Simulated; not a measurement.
The numbers below are computed, except where a source is named.
Ionisation of Ra2+, [Rn], to Ra3+, [Hg] 6p5, under several functionals. Scalar-relativistic Kohn-Sham, spin-polarised, spherical densities, finite nucleus; open shells are filled with parallel spins first (spin-orbit coupling, left out, can overturn this in heavy ions); a radial shooting solver on a logarithmic mesh with Libxc functionals.

functional                                      E(Ra2+) (hartree)  Exc (hartree)  IE (eV)  -e(HOMO) (eV)  <r> HOMO (bohr)  IE error (eV)
XLYP                                                  -24964.7879      -438.2024   33.427         28.473            2.067         +2.427
exchange-only r2SCAN                                  -24959.9857      -430.9831   32.871         28.119            2.066         +1.871
PBEsol                                                -24956.0867      -429.5727   33.648         28.705            2.057         +2.648
LDA (Slater exchange, Perdew-Wang correlation)        -24949.6265      -423.1598   33.855         28.870            2.059         +2.855
exchange-only LDA                                     -24940.4179      -413.8770   32.361         27.452            2.071         +1.361
PW91                                                  -24964.4859      -437.9319   33.667         28.727            2.060         +2.667
r2SCAN                                                -24965.3845      -436.4488   33.950         29.107            2.056         +2.950
revPBE                                                -24962.8493      -436.3103   33.544         28.623            2.059         +2.544
exchange-only B88                                     -24958.8219      -432.2141   32.417         27.523            2.072         +1.417
HCTH/407                                              -24975.7389      -449.6594   33.853         28.943            2.049         +2.853
Wu-Cohen GGA                                          -24960.8714      -434.3239   33.664         28.710            2.057         +2.664

NIST Atomic Spectra Database: 31 eV (theoretical). Closest: exchange-only LDA. The Delta-SCF values span 1.59 eV, the total energies 35.32 hartree. The highest occupied level is 6p. Open shells are spherical and high-spin; term and fine-structure splittings are not resolved. Spin-orbit splitting is averaged out at the scalar-relativistic level.

Run times: 22 timed runs behind this took 0.24 to 0.32 s of wall time each (median 0.28 s), on one thread (processor not recorded).
